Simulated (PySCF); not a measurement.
## LrSF, singlet: molecular constants

Method: PySCF, PBE0, basis Lr Stuttgart RSC 1997 with ECP60, S def2-SVP, F def2-SVP (scalar-relativistic core potentials, no spin–orbit coupling, density fitting).

The structure is a minimum.

```json
{"Point group": "Cs", "Bond lengths": "Lr–F 1.986 Å, Lr–S 2.304 Å", "Bond angles": "F–Lr–S 110.6°", "Entropy at 298.15 K and 1 bar": "306.8 J/(mol K)", "Heat capacity Cp at 298.15 K": "51.5 J/(mol K)", "Rotational constants": "0.318, 0.09577, 0.0736 cm⁻¹", "Highest occupied level": "-6.26 eV", "Rotational symmetry number": "1", "Lowest empty level": "-3.28 eV", "Zero-point energy": "6.9 kJ/mol", "Dipole moment": "7.57 D", "Principal quadrupole moments (Buckingham, traceless) about the centre of mass": "-15.04, 3.62, 11.42 D Å", "Enthalpy at 298.15 K above 0 K": "12.82 kJ/mol", "Principal polarisabilities": "47.2, 48.8, 90.5 bohr³"}
```

Harmonic modes (masses in u: Lr 262.110, S 31.972, F 18.998):
```csv
symmetry,ω (cm⁻¹),IR (km/mol)
a',140,6.0
a',436,35.9
a',585,85.7
```

Charges (e):
```json
{"atom": "Lr1", "Mulliken": "0.70", "Löwdin": "-0.05", "polar tensor": "1.40", "Mayer order to Lr1": "–"}
{"atom": "S2", "Mulliken": "-0.32", "Löwdin": "0.21", "polar tensor": "-0.73", "Mayer order to Lr1": "2.42"}
{"atom": "F3", "Mulliken": "-0.37", "Löwdin": "-0.16", "polar tensor": "-0.67", "Mayer order to Lr1": "1.10"}
```

Mulliken populations on Lr1 (electrons outside its core potential): s 4.56, p 12.33, d 11.29, f 14.12.

Outer orbital energies (eV). occupied: -14.33, -14.29, -11.19, -10.90, -10.86, -7.23, -6.46, -6.26; empty: -3.28, -1.28, -1.24, -0.47.

Formally Lr is in oxidation state +3, d0. The polar-tensor charge on Lr, 1.40, is far below the formal one.

This need not be the most stable arrangement of these atoms. Spin–orbit coupling, left out here, can matter for elements this heavy.

The final relaxation and frequency run took 77 s on 2 threads of a shared Arm Neoverse V2 host, with 119 basis functions and 14 gradients; the process peaked at 1 GiB.
